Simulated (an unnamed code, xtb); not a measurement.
## Two isomers of C2H9PSi2

We compare X, `C=C[SiH2]P[SiH3]`, a singlet, with Y, `C=C[SiH2][SiH2]P`, a singlet. Both are isolated molecules in the gas phase, relaxed with B3LYP-D3(BJ)/def2-SVP; each stands in its lowest conformer found.

Problem. Which of the two would you expect CCSD(T)/def2-SVP + ΔMP2/def2-TZVPP electronic energies to favour?

Solution. Structure X; the calculation gives E(Y) − E(X) = +0.262 eV.

How the difference moves with the method:

| level | geometry | E(Y) − E(X) (eV) | departure from the last row (eV) | job, with rough time for the two |
| --- | --- | --- | --- | --- |
| GFN2-xTB | GFN2-xTB | +0.625 | +0.363 | optimisation |
| HF/STO-3G | GFN2-xTB | +0.046 | −0.215 | single point, 0.8 s |
| r2SCAN-D4/def2-SVP | GFN2-xTB | +0.254 | −0.008 | single point, 8.7 s |
| B3LYP-D3(BJ)/def2-SVP | B3LYP-D3(BJ)/def2-SVP | +0.223 | −0.039 | optimisation, 3.4 min |
| HF/def2-SVP | B3LYP-D3(BJ)/def2-SVP | +0.249 | −0.013 | part of the CCSD(T) run |
| MP2/def2-SVP | B3LYP-D3(BJ)/def2-SVP | +0.283 | +0.022 | part of the CCSD(T) run |
| CCSD(T)/def2-SVP | B3LYP-D3(BJ)/def2-SVP | +0.225 | −0.037 | single point |
| CCSD(T)/def2-SVP + ΔMP2/def2-TZVPP | B3LYP-D3(BJ)/def2-SVP | +0.262 |  | single point, 1.7 min |

As drawn, Y has 1 Si–Si, 1 P–H in place of 1 P–Si, 1 Si–H.

The levels shown agree on the order. The largest departure from CCSD(T)/def2-SVP + ΔMP2/def2-TZVPP is that of GFN2-xTB, 0.363 eV. A small imaginary or near-zero mode remains, so no thermal terms are given. The last row adds to CCSD(T) the change of the MP2 difference between the two basis sets, here +0.037 eV.

The correlated steps freeze 17 core orbitals. Run with the unnamed code, xtb 6.7.1; the last row on 2 threads of Arm Neoverse N1 on a shared host.
